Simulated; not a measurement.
Results of a calculation; reference values are marked as such.
Exchange energies: the exact (Fock) value of the Kohn-Sham orbitals and density-functional approximations, as 100 (|E| - |E exact|)/|E exact|, negative where the magnitude is too small. Species: Cs4+ [Kr] 4d10 5s2 5p3; Zr17+ [Ar] 3d5; Re [Xe] 4f14 5d5 6s2; B+ [He] 2s2. Level of theory: non-relativistic Kohn-Sham, exchange-only PBE, spin-polarised, spherical densities, point nucleus (a radial shooting solver on a logarithmic mesh with Libxc functionals). Every spin shell is full or empty, so the densities are truly spherical. Functionals are evaluated on that one density, not self-consistently.

functional	Cs4+	Zr17+	Re	B+
exact (hartree)	-182.870	-94.3386	-309.859	-3.47878
LDA	-4.70	-6.14	-3.81	-12.95
B88	+0.02	-0.08	+0.18	-0.14
revPBE	-0.30	-0.34	-0.14	+0.31
RPBE	-0.25	-0.26	-0.11	+0.66
PW91	-0.01	-0.19	+0.16	-0.60
B86b	-0.02	-0.11	+0.12	-0.07
SCAN	+0.14	+0.17	+0.15	-0.26
r2SCAN	-0.13	-0.12	-0.09	-0.32
MS2	-0.61	-0.48	-0.56	+0.60
Tao-Mo	-0.83	-0.73	-0.73	+0.67
TASK	-2.19	-2.38	-1.81	-2.49
MVS	+0.06	-0.11	+0.14	-0.46

Cost: 4 timed runs behind this needed 0.09 to 0.33 s of wall time each, on one thread (processor not recorded).
